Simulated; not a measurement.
Reactions of C$_{2}$H$_{5}$ISi, SMILES `C=C[SiH2]I`.

Calculated with an electronic-structure code (gas phase, PBE0-D4/def2-TZVP geometries, no zero-point term in ΔE). CBS: MP2 limit from def2 TZ/QZ plus the TZ coupled-cluster correction, frozen cores. This one scheme is used for every species. Functionals use def2-TZVPP. def2 core potentials past Kr. For I, Sn outer-core shells are correlated without core-valence functions, which leaves a few kJ/mol of doubt a bond. One conformer a species, not always the lowest.

```tsv
reaction	r2SCAN-D4 (kcal/mol)	PBE0-D4 (kcal/mol)
`C=C[SiH2]I` + SiH₄ → `[SiH3][SiH2]I` + ethylene	-0.2	-1.4
`C=C[SiH2]I` + `[AlH2][SH]` → `C=C[SiH2][S][AlH2]` + HI	5.2	5.1
`C=C[SiH2]I` + `BC(=C)C` → `C=C[SiH3]` + `BC(=C)CI`	31.7	32.0
`C=C[SiH2]I` → `[SiH3]/C=C/I`	30.1	30.8
`C=C[SiH2]I` + `F[CH2][SnH3]` → `C=C[SiH2][SnH3]` + `FCI`	16.3	16.0
`C=C[SiH2]I` + `N[SiH](Cl)Cl` → `C=C[SiH2]N[SiH](Cl)Cl` + HI	7.3	7.9
`C=C[SiH2]I` + `O[SiH2][SiH3]` → `C=C[SiH2][SiH2]O` + `[SiH3]I`	2.0	1.8
`C=C[SiH2]I` + `CC(C)CN` → `N[SiH2]I` + `C=CCC(C)C`	-23.1	-22.2
`C=C[SiH2]I` + `F[SiH](F)S` → `C=C[SiH2]S[SiH](F)F` + HI	3.7	3.8
`C=C[SiH2]I` + `[AlH3]` → `[SiH3]I` + `C=[CH][AlH2]`	-1.3	-0.8
```

**Question.** Give the CCSD(T)/CBS values in the same order. (Best estimate.)

**Answer.** Computed: 0.4, 5.9, 30.4, 30.5, 17.7, 7.1, 1.8, -22.9, 4.9, -0.9 kcal/mol.

Largest T1 diagnostic: 0.013, for `C=C[SiH2][SnH3]`.

Wall-clock times of runs on species here (2 to 18 atoms): PBE0-D4/def2-TZVPP single point (26 runs), 0.35 to 5.5 s each on 2 to 4 threads, plus one NVIDIA H100 GPU for 3 of the runs; PBE0-D4/def2-TZVP vibrational analysis (18 runs), 3.6 s to 4.1 min each on 2 to 4 threads. They ran on various AMD EPYC, Arm Neoverse and Intel Xeon processors (where recorded). Some hosts and some GPUs were shared with other jobs. The program was a development build.
